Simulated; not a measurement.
Reactions of `O[Si]1(F)C[Se]1`.

Gas-phase electronic energies from the program, PBE0-D4/def2-TZVP geometries. CBS: MP2 limit from def2 TZ/QZ plus the TZ coupled-cluster correction, frozen cores. This one scheme is used for every species, atoms too. No spin–orbit coupling; open shells (•) take unrestricted orbitals. Spin–orbit coupling would lower the free atoms: a little for C, F, O, Si; clearly for Se. For Se outer-core shells are correlated without core-valence functions, so the limit isn't a true one: a few kJ/mol of doubt a bond, and 10 to 20 or more in all where bonds break to atoms. Scalar relativity is left out up to krypton. Each species was taken in one conformer, which may not be the lowest.

Problem. Order these by ΔE at CCSD(T)/CBS, lowest first. (Best estimate.)
A. `O[Si]1(F)C[Se]1` + H₂ → `F[SiH]1C[Se]1` + H₂O
B. `O[Si]1(F)C[Se]1` + H₂ → `O[SiH]1C[Se]1` + H–F
C. `O[Si]1(F)C[Se]1` → `F[Si]1([SeH])CO1`
D. `O[Si]1(F)C[Se]1` → C• + F• + 3 H• + O• + Se• + Si•
E. `O[Si]1(F)C[Se]1` → `FC1([SeH])O[SiH2]1`
F. `O[Si]1(F)C[Se]1` → `OC1(F)[SiH2][Se]1`
G. `O[Si]1(F)C[Se]1` → `FC1O[SiH2][Se]1`

Solution. A (+77.2 kJ/mol), B (+116.0 kJ/mol), C (+125.1 kJ/mol), G (+246.8 kJ/mol), F (+393.0 kJ/mol), E (+443.1 kJ/mol), D (+3120.8 kJ/mol).

Largest T1 diagnostic: 0.013, for `FC1([SeH])O[SiH2]1`.

Wall times of runs on species here (2 to 8 atoms): PBE0-D4/def2-TZVP relaxation (10 runs), 0.15 to 69 s each; PBE0-D4/def2-TZVP vibrational analysis (7 runs), 0.15 s to 2.2 min each. They ran on 2 to 4 threads of various Arm Neoverse and Intel Xeon processors (where recorded). Some hosts were shared, so the times are rough. The program was a development build.
